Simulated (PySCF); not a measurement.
The 5-electron isoelectronic series, non-relativistic

All values are computed (PySCF 2.14, energy differences of UHF-based or UKS calculations, no spin-orbit coupling). Each ion has its own even-tempered basis scaled to its charge (17s10p5d5f4g for the first); frozen: nothing. Ionisation energies in eV, correlation energies of the ion in mhartree.

```tsv
ion	configuration	UHF	LDA	PBE	PBE0	r2SCAN	MP2 (all electrons)	E_corr MP2	NIST (with spin-orbit, Breit and QED)
Ra⁸³⁺	[He] 2s2 2p1 (2P)	24537.2	24524.4	24538.6	24538.4	24541.9	24532.7	-437.7	28370 ± 190 (t)
Th⁸⁵⁺	[He] 2s2 2p1 (2P)	25706.5	25693.4	25707.9	25707.8	25711.4	25701.9	-444.9	29970 ± 220 (t)
U⁸⁷⁺	[He] 2s2 2p1 (2P)	26903.1	26889.6	26904.5	26904.4	26908.0	26898.4	-452.1	31640 ± 250 (t)
Pu⁸⁹⁺	[He] 2s2 2p1 (2P)	28126.9	28113.0	28128.3	28128.1	28131.9	28122.0	-459.5	33400 ± 300 (t)
Cm⁹¹⁺	[He] 2s2 2p1 (2P)	29377.9	29363.7	29379.3	29379.1	29383.0	29372.9	-466.7	35200 ± 300 (t)
Cf⁹³⁺	[He] 2s2 2p1 (2P)	30656.1	30641.5	30657.5	30657.3	30661.2	30650.9	-474.0	37100 ± 400 (t)
Fm⁹⁵⁺	[He] 2s2 2p1 (2P)	31961.5	31946.5	31962.9	31962.8	31966.8	31956.2	-481.4	39100 ± 400 (t)
No⁹⁷⁺	[He] 2s2 2p1 (2P)	33294.1	33278.8	33295.6	33295.4	33299.5	33288.7	-488.6	41200 ± 400 (t)
Rf⁹⁹⁺	[He] 2s2 2p1 (2P)	34653.9	34638.3	34655.4	34655.2	34659.4	34648.4	-495.9	43400 ± 500 (t)
Sg¹⁰¹⁺	[He] 2s2 2p1 (2P)	36041.0	36024.9	36042.5	36042.3	36046.5	36035.3	-503.1	45700 ± 500 (t)
```

Each ion has its own basis, so a series isn't perfectly smooth.

NIST values marked (s) are semi-empirical, (t) theoretical. Open shells are high-spin determinants of the terms that Hund's rules give.

MP2 underrates the 2s², 2p² near-degeneracy of four-electron ions.

All relativistic terms are absent from the calculated values; where these lie close to NIST, scalar and spin-orbit shifts of opposite sign can cancel.
